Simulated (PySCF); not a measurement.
A mixed set of molecules.

All values: CAM-B3LYP/def2-SVPD (PySCF) at PBE0-D3(BJ)/def2-SVP geometries, gas phase, one conformer each. Core orbitals are frozen in the response; Δα² is half the sum of the squared differences of the principal polarisabilities. The calculation is non-relativistic, for germanium and bromine too.

**Question.** Rank by HOMO energy, lowest first.
A. `[CH3][Ge]([CH3])([CH3])[Cl]`
B. `CO[CH2][GeH2][N](C)C`
C. `C=C1CC1`
D. `[H]B([H])C(F)(F)F`
E. `C=C=CC`

**Answer.** D (-11.78 eV), A (-9.54 eV), C (-8.76 eV), E (-8.55 eV), B (-7.34 eV).

**Question.** Rank by polarisability anisotropy Δα, highest first.
A. `C=C=CC` (1,2-butadiene)
B. `[Ge]([CH3])([CH3])([Cl])[CH3]`
C. `[CH3:1][O:2][CH2:3][GeH2:4][N:5]([CH3:6])[CH3:7]` with C1–O2–C3–Ge4 180°, O2–C3–Ge4–N5 -73°, C3–Ge4–N5–C6 53°
D. `[CH3:1][CH2:2][CH2:3][CH2:4][O:5][C:6](=[O:7])[CH2:8][CH3:9]` with C1–C2–C3–C4 179°, C2–C3–C4–O5 -178°, C3–C4–O5–C6 -84°, C4–O5–C6–O7 0°, O5–C6–C8–C9 -178° (butyl propanoate)

**Answer.** A (6.12 Å³), D (4.34 Å³), C (3.52 Å³), B (0.55 Å³).

**Question.** Rank by HOMO–LUMO gap, highest first.
A. `P[SiH](P)Br`
B. `[H]B([H])C(F)(F)F`
C. `C1(CC1)=C`
D. `CO[CH2][GeH2][N](C)C`
E. `CCCCOC(=O)CC`
F. `C=C=CC`

**Answer.** E (10.74 eV), B (10.12 eV), C (9.95 eV), F (9.73 eV), A (8.90 eV), D (8.56 eV).

All values together:

```tsv
SMILES	formula	μ (D)	HOMO (eV)	LUMO (eV)	α (Å³)	Δα (Å³)	electrons	α per electron (Å³)	ΔSCF removal energy (eV)
CO[CH2][GeH2][N](C)C	C4H13GeNO	1.23	-7.34	1.22	14.23	3.52	84	0.169	7.93
C=C1CC1	C4H6	0.45	-8.76	1.19	7.25	3.47	30	0.242	9.73
C=C=CC	C4H6	0.43	-8.55	1.18	7.92	6.12	30	0.264	9.45
CCCCOC(=O)CC	C7H14O2	1.72	-9.47	1.27	13.79	4.34	72	0.191	10.27
P[SiH](P)Br	BrH5P2Si	1.31	-8.75	0.15	15.57	4.31	84	0.185	9.49
[CH3][Ge]([CH3])([CH3])[Cl]	C3H9ClGe	2.98	-9.54	0.84	12.04	0.55	76	0.158	10.36
[H]B([H])C(F)(F)F	CH2BF3	1.95	-11.78	-1.67	4.50	0.59	40	0.112	–
```

Conformers: `[CH3:1][O:2][CH2:3][GeH2:4][N:5]([CH3:6])[CH3:7]` with C1–O2–C3–Ge4 180°, O2–C3–Ge4–N5 -73°, C3–Ge4–N5–C6 53°; `[CH3:1][CH2:2][CH2:3][CH2:4][O:5][C:6](=[O:7])[CH2:8][CH3:9]` with C1–C2–C3–C4 179°, C2–C3–C4–O5 -178°, C3–C4–O5–C6 -84°, C4–O5–C6–O7 0°, O5–C6–C8–C9 -178°; `[PH2:1][SiH:2]([PH2:3])[Br:4]` with H–P1–Si2–P3 44° and -50°, P1–Si2–P3–H 165° and 71°.

A dash marks a removal energy that wasn't run or isn't settled.

**Question.** By how much does the ΔSCF value exceed −ε(HOMO) over the species that have both?

**Answer.** By 0.58 to 0.96 eV, 0.80 eV on average, over 6 species.

Cost: 7 timed runs behind this (TDDFT CAM-B3LYP/def2-SVPD; inputs of 7 to 23 atoms) needed 7.2 s to 9.7 min of wall time each (median 79 s), on one thread of Arm Neoverse V1 or Arm Neoverse V2 (where recorded). Some hosts were shared with other jobs.
